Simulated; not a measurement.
The gradient vanishes at this geometry of [hydrogen telluride]+.

```xyz
3

Te    -0.0070     0.7950    -0.0051
H     -1.1838    -0.4079    -0.0048
H      1.1908    -0.3870     0.0100
```
Charge +1, spin multiplicity 2.

Q: Minimum or saddle, according to PBE/def2-TZVP with def2 ECPs, unrestricted as run?

A: Minimum. Harmonic wavenumbers (cm⁻¹): 850, 2050, 2056. No other multiplicity that converged ends lower. At this point <S²> = 0.75. Spin–orbit coupling is left out, which matters for heavy atoms.
